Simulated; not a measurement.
Reactions of `C[CH2][GeH]`.

Computed with an electronic-structure code on PBE0-D4/def2-TZVP structures; ΔE is electronic, products minus reactants. CCSD(T)/CBS adds triple-zeta CCSD(T) − MP2 to the extrapolated MP2 energy (def2 sets, frozen cores). This one scheme is used for every species. DFT in def2-TZVPP. def2 core potentials past Kr. For Ge, Sn outer-core shells are correlated without core-valence functions, which leaves a few kJ/mol of doubt a bond. Scalar relativity is left out up to krypton. One conformer a species, not always the lowest.

| reaction | LDA (SPW92) (kJ/mol) | CCSD(T)/CBS(def2) (kJ/mol) |
| --- | --- | --- |
| `C[CH2][GeH]` + H₂O → `[OH][GeH]` + `CC` | -108 | -101 |
| `C[CH2][GeH]` + HCl → `[Cl][GeH]` + `CC` | -142 | -140 |
| `C[CH2][GeH]` + H₂ → `[CH3][GeH]` + CH₄ | -74 | -77 |
| `C[CH2][GeH]` + `C[O][Sn][OH]` → `C[O][Sn][O]C` + `[CH3][GeH]` | 53 | 55 |

Largest T1 diagnostic: 0.017, for `C[O][Sn][OH]`.

Wall-clock times of runs on species here: PBE0-D4/def2-TZVP vibrational analysis (11 runs), 0.15 s to 2.5 min each. They ran on 2 to 4 threads of various AMD EPYC and Arm Neoverse processors (where recorded). Some shared hosts; development build.
